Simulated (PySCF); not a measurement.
These 5 structures share the formula C10H9 (doublet state). Computed, not measured: PBE0-D3(BJ)/def2-SVP geometry optimisation, gas phase in PySCF. One conformer each; no zero-point energy, no entropy. No frequencies were run at this level. Point groups hold within 0.08 Å. The open-shell SCF solutions weren't tested for stability.

Question: Rank from lowest to highest electronic energy at this level (kcal/mol).
A. `[CH2:1]=[C:2][C:3](=[CH2:4])[c:5]1[cH:6][cH:7][cH:8][cH:9][cH:10]1` (doublet state) with C2–C3–C5–C6 -5°
B. `[CH:1]#[C:2][C:3]1=[CH:4][CH:5][CH2:6][CH:7]=[C:8]1[CH:9]=[CH2:10]` (doublet state) with C7–C8–C9–C10 -179°
C. `[H]/[C:1]=[CH:2]\[C:3](=[CH2:4])[c:5]1[cH:6][cH:7][cH:8][cH:9][cH:10]1` (doublet state) with C1–C2–C3–C4 171°, C2–C3–C5–C6 -50°
D. `[c]1cccc2c1C=CCC2` [radical]
E. `[CH:1]#[C:2][C:3]1[CH2:4][CH:5]=[CH:6][CH:7]=[C:8]1[CH:9]=[CH2:10]` (doublet state) with C7–C8–C9–C10 -174°

Answer: D (0.0), A (13.4), C (25.4), B (37.4), E (37.7).

Neighbours under 5.0 kcal/mol apart (C#CC1=C[CH]CC=C1C=C and C#C[C]1CC=CC=C1C=C) can change places with a better method, another conformer or zero-point energy.

```tsv
SMILES	E (Eh)	E rel (kcal/mol)	dipole (D)	point group	A, B, C (MHz)	⟨S²⟩
[c]1cccc2c1C=CCC2	-385.67573	0.0	1.52	Cs	3072, 1155, 848.0	0.763
C=[C]C(=C)c1ccccc1	-385.65442	13.4	0.19	near Cs	2777, 939.1, 705.9	0.799
[H]/[C]=C\C(=C)c1ccccc1	-385.63525	25.4	0.77	C1	2577, 1026, 822.7	0.777
C#CC1=C[CH]CC=C1C=C	-385.61610	37.4	1.29	–	2037, 1226, 769.1	0.812
C#C[C]1CC=CC=C1C=C	-385.61558	37.7	0.71	near Cs	2030, 1238, 773.2	0.834
```

Timing: 5 timed runs behind this (PBE0-D3(BJ)/def2-SVP geometry optimisation; inputs of 19 atoms) took 3.3 to 4.3 min of wall time each (median 3.7 min), on one thread (processor not recorded).
